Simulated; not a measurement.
## Nudged elastic band run: Cl₃Ge₂H₅O

The input (input.yaml):

```yaml
crystal:
  periodic: [false, false, false]
  atoms:
    - { symbol: Ge, position_ang: [-0.16144, -0.298817, 0.394429] }
    - { symbol: Ge, position_ang: [0.084876, -0.298872, 2.828695] }
    - { symbol: H, position_ang: [-0.59171, -1.60992, 3.300481] }
    - { symbol: H, position_ang: [1.587891, -0.295311, 3.164779] }
    - { symbol: H, position_ang: [-0.653895, 0.934095, 3.390323] }
    - { symbol: Cl, position_ang: [1.582733, -1.018703, -0.701255] }
    - { symbol: Cl, position_ang: [-0.573143, 1.714032, -0.458986] }
    - { symbol: O, position_ang: [-1.560629, -1.32193, -0.036962] }
    - { symbol: H, position_ang: [-1.660279, -1.409069, -1.0057] }
    - { symbol: Cl, position_ang: [1.986682, 2.706426, 1.791028] }
    - { symbol: H, position_ang: [1.056215, 2.629669, 0.868468] }
basis:
  gaussian: { orbitals: def2-SVP }
hamiltonian:
  xc: pbe
neb:
  order_check: false
  images: 7
  f_tol: 0.05
  max_iterations: 60
  spring: 0.5
  final_atoms:
    - { symbol: Ge, position_ang: [0.41231649, -0.02568184, -0.96755211] }
    - { symbol: Ge, position_ang: [-0.08306764, 0.48262781, 3.5564139] }
    - { symbol: H, position_ang: [-1.0702294, 0.22737113, 2.37702923] }
    - { symbol: H, position_ang: [1.13763448, -0.45346073, 3.40209395] }
    - { symbol: H, position_ang: [-0.83605266, 0.17547547, 4.87334796] }
    - { symbol: Cl, position_ang: [1.47851797, -1.14538283, -2.45039656] }
    - { symbol: Cl, position_ang: [-1.05066091, 1.2351592, -1.92886816] }
    - { symbol: O, position_ang: [-0.34063915, -1.21191018, 0.10685345] }
    - { symbol: H, position_ang: [-0.67050871, -0.7749323, 0.92350831] }
    - { symbol: Cl, position_ang: [1.76797403, 1.25730465, 0.13322104] }
    - { symbol: H, position_ang: [0.3520165, 1.96502963, 3.509649] }
  initial_path:
    images:
      - { positions_ang: [[-0.16144, -0.298817, 0.394429], [0.084876, -0.298872, 2.828695], [-0.59171, -1.60992, 3.300481], [1.587891, -0.295311, 3.164779], [-0.653895, 0.934095, 3.390323], [1.582733, -1.018703, -0.701255], [-0.573143, 1.714032, -0.458986], [-1.560629, -1.32193, -0.036962], [-1.660279, -1.409069, -1.0057], [1.986682, 2.706426, 1.791028], [1.056215, 2.629669, 0.868468]] }
      - { positions_ang: [[-0.13710198, -0.20500851, 0.29568709], [0.0831113, -0.24749849, 2.80665718], [-0.7666333, -1.34601799, 3.30085047], [1.48351628, -0.50094707, 3.15848524], [-0.3817565, 1.02461993, 3.37454969], [1.68416259, -0.73425663, -0.73740634], [-0.7143745, 1.76842276, -0.48717101], [-1.40390951, -1.32333422, -0.18617193], [-1.58271762, -1.51665205, -0.72153615], [1.81649714, 2.53351163, 1.55471863], [1.01650711, 2.27876062, 1.17663713]] }
      - { positions_ang: [[-0.11276397, -0.11120001, 0.19694518], [0.0813466, -0.19612499, 2.78461937], [-0.9415566, -1.08211597, 3.30121994], [1.37914156, -0.70658314, 3.15219148], [-0.109618, 1.11514486, 3.35877638], [1.78559218, -0.44981025, -0.77355769], [-0.855606, 1.82281353, -0.51535602], [-1.24719003, -1.32473843, -0.33538187], [-1.50515625, -1.62423509, -0.43737229], [1.64631229, 2.36059726, 1.31840925], [0.97679922, 1.92785224, 1.48480626]] }
      - { positions_ang: [[-0.08842595, -0.01739152, 0.09820327], [0.07958191, -0.14475148, 2.76258155], [-1.11647991, -0.81821396, 3.30158941], [1.27476684, -0.91221922, 3.14589771], [0.1625205, 1.2056698, 3.34300308], [1.88702177, -0.16536388, -0.80970903], [-0.99683751, 1.87720429, -0.54354103], [-1.09047054, -1.32614265, -0.4845918], [-1.42759487, -1.73181814, -0.15320844], [1.47612743, 2.18768289, 1.08209988], [0.93709133, 1.57694386, 1.79297539]] }
      - { positions_ang: [[-0.06408794, 0.07641698, -0.00053864], [0.07781721, -0.09337797, 2.74054374], [-1.29140321, -0.55431194, 3.30195888], [1.17039213, -1.11785529, 3.13960395], [0.43465899, 1.29619473, 3.32722977], [1.98845136, 0.11908249, -0.84586037], [-1.13806901, 1.93159506, -0.57172603], [-0.93375106, -1.32754686, -0.63380173], [-1.35003349, -1.83940119, 0.13095541], [1.30594258, 2.01476851, 0.84579051], [0.89738344, 1.22603548, 2.10114452]] }
      - { positions_ang: [[0.05501317, 0.05089227, -0.24229201], [0.037596, 0.05062347, 2.94451128], [-1.23610976, -0.35889118, 3.07072647], [1.16220272, -0.95175665, 3.20522645], [0.11698108, 1.01601491, 3.71375931], [1.86096802, -0.19703384, -1.24699442], [-1.11621699, 1.75748609, -0.91101157], [-0.78547308, -1.29863769, -0.44863794], [-1.1801523, -1.57328397, 0.32909364], [1.42145044, 1.82540255, 0.66764814], [0.7610417, 1.41078402, 2.45327064]] }
      - { positions_ang: [[0.17411428, 0.02536757, -0.48404537], [-0.00262522, 0.19462492, 3.14847882], [-1.1808163, -0.16347041, 2.83949406], [1.15401331, -0.78565801, 3.27084895], [-0.20069683, 0.7358351, 4.10028886], [1.73348467, -0.51315017, -1.64812847], [-1.09436496, 1.58337713, -1.2502971], [-0.6371951, -1.26972852, -0.26347414], [-1.0102711, -1.30716674, 0.52723186], [1.5369583, 1.63603658, 0.48950577], [0.62469997, 1.59553256, 2.80539676]] }
      - { positions_ang: [[0.29321538, -0.00015714, -0.72579874], [-0.04284643, 0.33862637, 3.35244636], [-1.12552285, 0.03195036, 2.60826164], [1.1458239, -0.61955937, 3.33647145], [-0.51837475, 0.45565528, 4.48681841], [1.60600132, -0.8292665, -2.04926252], [-1.07251294, 1.40926816, -1.58958263], [-0.48891713, -1.24081935, -0.07831035], [-0.84038991, -1.04104952, 0.72537008], [1.65246616, 1.44667062, 0.31136341], [0.48835824, 1.78028109, 3.15752288]] }
      - { positions_ang: [[0.41231649, -0.02568184, -0.96755211], [-0.08306764, 0.48262781, 3.5564139], [-1.0702294, 0.22737113, 2.37702923], [1.13763448, -0.45346073, 3.40209395], [-0.83605266, 0.17547547, 4.87334796], [1.47851797, -1.14538283, -2.45039656], [-1.05066091, 1.2351592, -1.92886816], [-0.34063915, -1.21191018, 0.10685345], [-0.67050871, -0.7749323, 0.92350831], [1.76797403, 1.25730465, 0.13322104], [0.3520165, 1.96502963, 3.509649]] }
```

Launched with:

```bash
$ dft run input.yaml --threads 4 --pin off --max-ram 5120MiB --backend cpu --events-out ev --progress --plain --runs-dir out
```

Output, in part (warnings, iteration lines, the closing report on the highest movable image, with atoms numbered from 0):

```
NEB end point (image 0): max|allowed force component| = 1.628e-2 eV/Å (the criterion of neb.relax_end_points is 1.000e-2)
NEB end point (image 8): max|allowed force component| = 2.269e-2 eV/Å (the criterion of neb.relax_end_points is 1.000e-2)
NEB iter   1: max|band force component| = 2.516e2 eV/Å  barrier→ = 55.9511 eV  barrier← = 56.0895 eV  Δτ_max = 0.2000 Å  (273 SCF iters)
NEB iter   2: max|band force component| = 1.990e1 eV/Å  barrier→ = 4.2704 eV  barrier← = 4.4088 eV  Δτ_max = 0.2000 Å  (224 SCF iters)
NEB iter   3: max|band force component| = 1.642e1 eV/Å  barrier→ = 2.9281 eV  barrier← = 3.0665 eV  Δτ_max = 0.2000 Å  (221 SCF iters)
NEB iter   4: max|band force component| = 7.822e0 eV/Å  barrier→ = 1.8768 eV  barrier← = 2.0152 eV  Δτ_max = 0.2000 Å  (220 SCF iters)
NEB iter   5: max|band force component| = 3.995e0 eV/Å  barrier→ = 1.5901 eV  barrier← = 1.7285 eV  Δτ_max = 0.2000 Å  (214 SCF iters)
NEB iter   6: max|band force component| = 1.844e0 eV/Å  barrier→ = 1.2777 eV  barrier← = 1.4161 eV  Δτ_max = 0.1974 Å  (198 SCF iters)
NEB iter   7: max|band force component| = 9.988e-1 eV/Å  barrier→ = 1.2391 eV  barrier← = 1.3775 eV  Δτ_max = 0.2000 Å  (200 SCF iters)
NEB iter   8: max|band force component| = 8.612e-1 eV/Å  barrier→ = 1.3157 eV  barrier← = 1.4541 eV  Δτ_max = 0.2000 Å  (204 SCF iters)
NEB iter   9: max|band force component| = 9.237e-1 eV/Å  barrier→ = 1.2718 eV  barrier← = 1.4102 eV  Δτ_max = 0.1008 Å  (203 SCF iters)
NEB iter  10: max|band force component| = 7.217e-1 eV/Å  barrier→ = 1.1903 eV  barrier← = 1.3287 eV  Δτ_max = 0.0502 Å  (196 SCF iters)
NEB iter  11: max|band force component| = 6.811e-1 eV/Å  barrier→ = 1.1397 eV  barrier← = 1.2781 eV  Δτ_max = 0.0502 Å  (189 SCF iters)
NEB iter  12: max|band force component| = 6.928e-1 eV/Å  barrier→ = 1.1154 eV  barrier← = 1.2538 eV  Δτ_max = 0.0504 Å  (184 SCF iters)
NEB iter  13: max|band force component| = 6.583e-1 eV/Å  barrier→ = 1.0936 eV  barrier← = 1.2320 eV  Δτ_max = 0.1000 Å  (185 SCF iters)
NEB iter  14: max|band force component| = 5.550e-1 eV/Å  barrier→ = 1.0605 eV  barrier← = 1.1989 eV  CI = image 4  Δτ_max = 0.2000 Å  (195 SCF iters)
NEB iter  15: max|band force component| = 8.448e-1 eV/Å  barrier→ = 1.2214 eV  barrier← = 1.3598 eV  CI = image 4  Δτ_max = 0.1032 Å  (198 SCF iters)
NEB iter  16: max|band force component| = 1.040e0 eV/Å  barrier→ = 1.3168 eV  barrier← = 1.4552 eV  CI = image 4  Δτ_max = 0.2000 Å  (196 SCF iters)
NEB iter  17: max|band force component| = 1.272e0 eV/Å  barrier→ = 1.5883 eV  barrier← = 1.7267 eV  CI = image 4  Δτ_max = 0.1016 Å  (201 SCF iters)
NEB iter  18: max|band force component| = 1.118e0 eV/Å  barrier→ = 1.7759 eV  barrier← = 1.9143 eV  CI = image 4  Δτ_max = 0.2000 Å  (194 SCF iters)
NEB iter  19: max|band force component| = 4.825e-1 eV/Å  barrier→ = 1.9802 eV  barrier← = 2.1186 eV  CI = image 4  Δτ_max = 0.2000 Å  (200 SCF iters)
NEB iter  20: max|band force component| = 2.550e-1 eV/Å  barrier→ = 1.9688 eV  barrier← = 2.1072 eV  CI = image 4  Δτ_max = 0.1987 Å  (196 SCF iters)
NEB iter  21: max|band force component| = 2.531e-1 eV/Å  barrier→ = 1.9674 eV  barrier← = 2.1058 eV  CI = image 4  Δτ_max = 0.1138 Å  (197 SCF iters)
NEB iter  22: max|band force component| = 2.484e-1 eV/Å  barrier→ = 1.9564 eV  barrier← = 2.0948 eV  CI = image 4  Δτ_max = 0.1479 Å  (195 SCF iters)
NEB iter  23: max|band force component| = 1.202e-1 eV/Å  barrier→ = 1.9528 eV  barrier← = 2.0912 eV  CI = image 4  Δτ_max = 0.1934 Å  (196 SCF iters)
NEB iter  24: max|band force component| = 1.153e-1 eV/Å  barrier→ = 1.9503 eV  barrier← = 2.0887 eV  CI = image 4  Δτ_max = 0.1946 Å  (191 SCF iters)
NEB iter  25: max|band force component| = 3.020e-1 eV/Å  barrier→ = 1.9480 eV  barrier← = 2.0864 eV  CI = image 4  Δτ_max = 0.0921 Å  (189 SCF iters)
NEB iter  26: max|band force component| = 2.432e-1 eV/Å  barrier→ = 1.9463 eV  barrier← = 2.0847 eV  CI = image 4  Δτ_max = 0.1003 Å  (187 SCF iters)
NEB iter  27: max|band force component| = 1.545e-1 eV/Å  barrier→ = 1.9452 eV  barrier← = 2.0836 eV  CI = image 4  Δτ_max = 0.0995 Å  (188 SCF iters)
NEB iter  28: max|band force component| = 2.146e-1 eV/Å  barrier→ = 1.9441 eV  barrier← = 2.0825 eV  CI = image 4  Δτ_max = 0.0501 Å  (187 SCF iters)
NEB iter  29: max|band force component| = 8.179e-2 eV/Å  barrier→ = 1.9433 eV  barrier← = 2.0817 eV  CI = image 4  Δτ_max = 0.0601 Å  (188 SCF iters)
NEB iter  30: max|band force component| = 1.173e-1 eV/Å  barrier→ = 1.9428 eV  barrier← = 2.0812 eV  CI = image 4  Δτ_max = 0.0301 Å  (188 SCF iters)
NEB iter  31: max|band force component| = 6.501e-2 eV/Å  barrier→ = 1.9422 eV  barrier← = 2.0806 eV  CI = image 4  Δτ_max = 0.0301 Å  (185 SCF iters)
NEB iter  32: max|band force component| = 4.175e-2 eV/Å  barrier→ = 1.9415 eV  barrier← = 2.0799 eV  CI = image 4  Δτ_max = 0.0000 Å  (397 SCF iters)
Total energy: -152672.00718631 eV, -5610.5927792936 hartree
Atom 0 at     0.165097     0.353163     0.118532 Å, force    -0.003783    -0.005418     0.006392 eV/Å
Atom 1 at     0.221428    -0.152943     2.850344 Å, force     0.001125     0.001192     0.002601 eV/Å
Atom 2 at    -1.280784    -0.296692     3.172146 Å, force     0.003517     0.003878     0.001203 eV/Å
Atom 3 at     0.950058    -1.499302     2.667413 Å, force    -0.004375    -0.000636    -0.000145 eV/Å
Atom 4 at     0.937817     0.708089     3.931489 Å, force     0.001565    -0.003921    -0.003948 eV/Å
Atom 5 at     2.058293    -0.211177    -0.748254 Å, force     0.006495     0.001920    -0.002452 eV/Å
Atom 6 at    -1.272897     1.328536    -1.208493 Å, force    -0.000967     0.002942    -0.009726 eV/Å
Atom 7 at    -0.700341    -1.229810     0.330620 Å, force     0.006253    -0.007876     0.018771 eV/Å
Atom 8 at    -1.557783    -1.180087    -0.139780 Å, force    -0.006285     0.009421    -0.012216 eV/Å
Atom 9 at     1.012977     2.654616     0.856878 Å, force    -0.011986     0.001454     0.005719 eV/Å
Atom 10 at     0.563437     1.257209     1.704405 Å, force     0.008439    -0.002957    -0.006199 eV/Å
Dipole moment:    -0.317631    -0.328710     0.364527 e Å
```

The run converged. Neighbouring images differ by up to 1.8 eV, so the band resolves the path poorly. The order of the point at the top wasn't checked. The orbitals stay closed-shell, which can raise the energy where a bond breaks towards radicals; this wasn't checked here.

Final band (atoms are numbered from 1 in the order of the input):

```json
{"image": "0", "path coordinate (Å)": "0.00", "energy (eV)": "0.00", "Ge1–Ge2 (Å)": "2.45", "Cl10–H11 (Å)": "1.31", "Ge1–Cl10 (Å)": "3.95"}
{"image": "1", "path coordinate (Å)": "1.64", "energy (eV)": "0.03", "Ge1–Ge2 (Å)": "2.45", "Cl10–H11 (Å)": "1.31", "Ge1–Cl10 (Å)": "3.93"}
{"image": "2", "path coordinate (Å)": "3.29", "energy (eV)": "0.05", "Ge1–Ge2 (Å)": "2.44", "Cl10–H11 (Å)": "1.31", "Ge1–Cl10 (Å)": "4.03"}
{"image": "3", "path coordinate (Å)": "4.93", "energy (eV)": "0.43", "Ge1–Ge2 (Å)": "2.46", "Cl10–H11 (Å)": "1.30", "Ge1–Cl10 (Å)": "3.52"}
{"image": "4", "path coordinate (Å)": "6.57", "energy (eV)": "1.94", "Ge1–Ge2 (Å)": "2.78", "Cl10–H11 (Å)": "1.70", "Ge1–Cl10 (Å)": "2.56"}
{"image": "5", "path coordinate (Å)": "8.45", "energy (eV)": "0.16", "Ge1–Ge2 (Å)": "3.84", "Cl10–H11 (Å)": "2.47", "Ge1–Cl10 (Å)": "2.17"}
{"image": "6", "path coordinate (Å)": "10.34", "energy (eV)": "-0.12", "Ge1–Ge2 (Å)": "4.58", "Cl10–H11 (Å)": "3.23", "Ge1–Cl10 (Å)": "2.16"}
{"image": "7", "path coordinate (Å)": "12.24", "energy (eV)": "-0.13", "Ge1–Ge2 (Å)": "4.62", "Cl10–H11 (Å)": "3.37", "Ge1–Cl10 (Å)": "2.16"}
{"image": "8", "path coordinate (Å)": "14.13", "energy (eV)": "-0.14", "Ge1–Ge2 (Å)": "4.58", "Cl10–H11 (Å)": "3.73", "Ge1–Cl10 (Å)": "2.17"}
```

Run time: 4.1 min on 4 threads of Intel(R) Xeon(R) 6975P-C (Granite Rapids), on a shared host, peak memory 0.29 GiB.
